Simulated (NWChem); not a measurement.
Species: C2H3FN2Si; SMILES N#C/C=N/[SiH2]F

```xyz
9

N     -0.0582    -3.5172     0.0000
C     -0.1727    -2.3607     0.0000
C     -0.3671    -0.9218     0.0000
N      0.6224    -0.1258     0.0000
Si     0.5291     1.6155     0.0000
F     -1.0092     2.1129     0.0000
H     -1.4218    -0.6134     0.0000
H      1.1941     2.0878    -1.2326
H      1.1941     2.0878     1.2326
```
Atoms are numbered in this order, from 1.

Computed with NWChem. Coordinates come from a B3LYP/6-31G* (spherical d) optimisation. Hybrids' shares of exact exchange are those that their runs print; pure functionals count as 0. The functionals differ in more than this share.

```csv
row,share of exact exchange,highest occupied level (eV)
PBE/def2-TZVP,0.00,-7.10
BLYP/def2-TZVP,0.00,-6.99
TPSSh/def2-TZVP,0.10,-7.81
B3LYP/def2-TZVP,0.20,withheld
Hartree-Fock/def2-TZVP,1.00,-12.28
```

Task: Fit a straight line of the last column on the one before it, predict the withheld value, and compare with the run.

Result: 
1. Means of the 4 shown rows: x = 0.275, y = -8.545. Slope Σ(x − x̄)(y − ȳ)/Σ(x − x̄)² = -3.661/0.7075 = -5.175; intercept -7.122.
2. The shown rows scatter about the line by 0.109 (root mean square); the largest residual is -0.17, at TPSSh/def2-TZVP.
3. At x = 0.20 (B3LYP/def2-TZVP; inside the shown range) the line gives -8.16.
4. The run gives -8.39, -0.23 from the line, 2.1 times the scatter.
